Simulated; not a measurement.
Problem. Species: the protactinium ion Pa9+. Configuration: [Hg] 6p2. Method: non-relativistic Kohn-Sham, LB94 model potential, spin-polarised, spherical densities, point nucleus; open shells are filled with parallel spins first (spin-orbit coupling, left out, can overturn this in heavy ions); relativity is left out, which matters for an element this heavy; computed with a radial shooting solver on a logarithmic mesh with Libxc functionals. Some entries of the table are withheld. Estimate them.

orbital,occ.,eigenvalue (Ry),<r> (bohr)
1s up,1,-7243.485,0.01661
1s down,1,-7243.485,0.01661
2s up,1,-1262.083,0.06952
2s down,1,-1262.078,0.06952
2p up,3,-1221.432,0.05861
2p down,3,-1221.424,0.05861
3s up,1,-324.3848,0.1732
3s down,1,-324.3796,0.1732
3p up,3,-304.4015,0.1642
3p down,3,-304.3956,0.1642
3d up,5,-266.9268,0.1424
3d down,5,-266.9218,0.1424
4s up,1,-88.49167,0.3711
4s down,1,-88.48678,0.3711
4p up,3,-79.28506,0.3707
4p down,3,-79.28025,0.3707
4d up,5,-62.11130,0.3672
4d down,5,-62.10709,0.3672
4f up,7,-38.38819,0.3546
4f down,7,-38.38390,0.3546
5s up,1,-26.40465,0.7645
5s down,1,-26.39708,0.7655
5p up,3,(1),0.7964
5p down,3,(2),0.7978
5d down,5,-16.66848,0.8815
5d up,5,-16.65276,0.8791
6s down,1,-10.77470,1.513
6s up,1,-10.74309,1.525
6p down,0,-9.52017,(3)
6p up,2,-9.51060,(4)

Solution. 
(1) 5p up eigenvalue (Ry): -22.85826
(2) 5p down eigenvalue (Ry): -22.85706
(3) 6p down <r> (bohr): 1.617
(4) 6p up <r> (bohr): 1.632

Run time: the calculation behind this took 0.25 s on one thread (processor not recorded).
